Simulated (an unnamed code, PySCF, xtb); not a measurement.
Protons, H atoms and electrons added to or taken from C=CC#N. All species are isolated molecules in the gas phase. One relaxed conformer stands for each flexible species; it need not be the lowest. Strings in code marks are SMILES.

Quantity: electronic energy of isomers of C3H4N (charge +1) relative to `C=CC#[NH+]`, in eV. The restricted reference of `C[CH+]C#N` is unstable towards unrestricted orbitals.

Level 1: frozen-core CCSD(T)/cc-pVTZ // r2SCAN-D4/def2-TZVP (unnamed code)
Level 2: PBE-D3(BJ)/def2-TZVP // r2SCAN-D4/def2-TZVP (PySCF)
Level 3: HF/cc-pVTZ // r2SCAN-D4/def2-TZVP (unnamed code)
Level 4: GFN2-xTB (xtb)

```csv
species,level 1,level 2,level 3,level 4
`C[CH+]C#N` (not the most basic site),1.90,1.73,1.92,1.76
```
